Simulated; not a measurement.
C₃H₉La⁻, that is LaMe3 with one electron more. The state is a doublet with charge -1. Geometry PBE0-D4/def2-SVP, that of the neutral singlet; atoms count from 1.

Cartesian coordinates in Å:
```
La -0.331 0.870 -0.436
C 2.081 0.938 0.185
H 2.219 0.865 1.281
H 2.598 1.863 -0.142
H 2.634 0.090 -0.266
C -0.583 -1.124 -1.907
H -1.123 -0.916 -2.853
H -1.144 -1.928 -1.391
H 0.401 -1.548 -2.188
C -1.541 0.300 1.665
H -2.126 -0.634 1.553
H -2.252 1.084 1.995
H -0.835 0.140 2.504
```

In the def2 sets La takes a core potential; there is no spin–orbit coupling. The highest occupied level of the charge -1 doublet lies above zero (up to 0.64 eV). By energy differences its removal costs 0.66 eV (vertical, to the charge 0 singlet, at PBE0-D4/def2-TZVPD); a positive level beside a positive removal energy at the same level points to self-interaction error.

Question: Estimate the Mulliken populations from the PBE0/def2-TZVPD orbitals of the program.

Answer: 
```
atom  charge (e)  spin (α − β)  d electrons
 La1        0.31          1.11         1.43
  C2       -1.07         -0.06            –
  H3        0.22         -0.01            –
  H4        0.18          0.05            –
  H5        0.23         -0.01            –
  C6       -1.07         -0.06            –
  H7        0.18          0.05            –
  H8        0.23         -0.01            –
  H9        0.22         -0.01            –
 C10       -1.07         -0.06            –
 H11        0.22         -0.01            –
 H12        0.18          0.05            –
 H13        0.23         -0.01            –
```
Mulliken values and Mayer orders depend strongly on the basis. With diffuse functions, as here, like atoms can get unlike values, and bond orders can come out too low or too high.

Question: Where does the spin sit?

Answer: Summed by element: La 1.11, C -0.18, H 0.07, of 1 unpaired in all. Largest on single atoms: La1 1.11, C10 -0.06, C6 -0.06.

Question: And the Mayer bond orders between bonded heavy atoms (over 0.3)?

Answer: La1–C2 0.59 (2.49 Å); La1–C6 0.59 (2.49 Å); La1–C10 0.59 (2.49 Å).
